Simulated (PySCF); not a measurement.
## Th(73+): ionisation energy

Th(73+) [Ne] 3s2 3p5 [3p1/2^2 3p3/2^3, M_J = 3/2] → Th(74+) [Ne] 3s2 3p4 [3p1/2^2 3p3/2^2, M_J = 2], as a difference of total energies. Calculation: PySCF 2.14, in an uncontracted even-tempered set (17 s from 28 bohr⁻², ratio 2.4; 15 p from 36 bohr⁻², ratio 2.4; 4 d from 130 bohr⁻², ratio 2.6; 4 f from 190 bohr⁻², ratio 2.6); the two-component X2C-1e Hamiltonian. Correlated levels: 1s2 frozen; the 50 highest virtual spinors dropped. "Screened" scales the spin-orbit matrix elements by Boettger's factors to mimic the two-electron term; Breit and QED terms are absent.

| method | ionisation energy (eV) |
| --- | --- |
| GHF (spin-free) | 9624.7 |
| GMP2 (spin-free) | 9625.9 |
| GHF (screened spin-orbit) | 9377.1 |
| GMP2 (screened spin-orbit) | 9378.3 |

Breit and QED terms and the two-electron picture change are absent.

The spin-free rows relax to the high-spin LS determinant and lack the spin-orbit shift.

The labels give the starting determinants; with spin-orbit coupling the two ends relaxed to ⟨J²⟩ = 3.75, ⟨L²⟩ = 2.11, ⟨S²⟩ = 0.86 and ⟨J²⟩ = 6.00, ⟨L²⟩ = 3.39, ⟨S²⟩ = 1.44.

For comparison: 9370 ± 90 eV (theoretical estimate listed by NIST; NIST Atomic Spectra Database, ionization energies).
